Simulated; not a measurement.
Species: Be+. Configuration: 1s1.75 2s1 2p0.25 (fractional occupations, a model configuration). Calculated with a radial shooting solver on a logarithmic mesh with Libxc functionals: scalar-relativistic Kohn-Sham, LDA (Slater exchange, Perdew-Wang correlation), spin-polarised, spherical densities, finite nucleus; open shells are filled with parallel spins first; Fermi nuclear charge, rms radius 2.519 fm.

X-ray form factor f0, the Fourier transform of the density (f0(0) = 3):

sin(theta)/lambda (1/angstrom)  f0 (electrons)
0.05                                     2.872
0.1                                      2.558
0.15                                     2.195
0.2                                      1.889
0.25                                     1.670
0.3                                      1.523
0.4                                      1.337
0.5                                      1.190
0.6                                      1.044
0.8                                      0.769
1                                        0.549
1.25                                     0.356
1.5                                      0.234
2                                        0.107

The calculation behind this took 0.09 s (wall time) on one thread (processor not recorded).
